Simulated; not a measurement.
Reactions of C₂H₄Cl₂Si₂, SMILES `Cl[SiH2]C#C[SiH2]Cl`.

Computed with an electronic-structure code on PBE0-D4/def2-TZVP structures; ΔE is electronic, products minus reactants. CCSD(T)/CBS adds triple-zeta CCSD(T) − MP2 to the extrapolated MP2 energy (def2 sets, frozen cores). This one scheme is used for every species. Functionals use def2-TZVPP. For Ge outer-core shells are correlated without core-valence functions, which leaves a few kJ/mol of doubt a bond. Scalar relativity is left out up to krypton. Each species was taken in one conformer, which may not be the lowest.

```tsv
reaction	PBE-D4 (kcal/mol)
`Cl[SiH2]C#C[SiH2]Cl` + `[CH3][Ge][F]` → `F[SiH2]C#C[SiH2]Cl` + `[CH3][Ge][Cl]`	-11.2
`Cl[SiH2]C#C[SiH2]Cl` + `C[SiH2]F` → `F[SiH2][SiH2]Cl` + `CC#C[SiH2]Cl`	11.5
`Cl[SiH2]C#C[SiH2]Cl` + `C=C[SiH2][SiH2]F` → `C=C[SiH2][SiH2]Cl` + `F[SiH2]C#C[SiH2]Cl`	-2.5
`Cl[SiH2]C#C[SiH2]Cl` + `F[SiH2]N[SiH3]` → `[SiH3]N[SiH2]Cl` + `F[SiH2]C#C[SiH2]Cl`	1.3
`Cl[SiH2]C#C[SiH2]Cl` + `NC(=O)[SiH2]F` → `NC(=O)[SiH2]Cl` + `F[SiH2]C#C[SiH2]Cl`	-1.2
`Cl[SiH2]C#C[SiH2]Cl` + `F[SiH3]` → `F[SiH2]C#C[SiH2]Cl` + `[SiH3]Cl`	-0.8
```

**Question.** Give the CCSD(T)/CBS values in the same order. (Best estimate.)

**Answer.** The calculation gave: -13.0, 16.9, -2.8, 1.3, -1.2, -0.7 kcal/mol.

Largest T1 diagnostic: 0.015, for `NC(=O)[SiH2]F`.

Wall times of runs on species here (5 to 12 atoms): PBE-D4/def2-TZVPP single point (15 runs), 0.65 to 4 s each on 2 to 4 threads; PBE0-D4/def2-TZVP vibrational analysis (12 runs), 7.5 s to 4 min each on 2 to 4 threads, plus one NVIDIA H100 GPU for one of the runs. They ran on various AMD EPYC, Arm Neoverse and Intel Xeon processors (where recorded). Some hosts and some GPUs were shared, and the program was a development build.
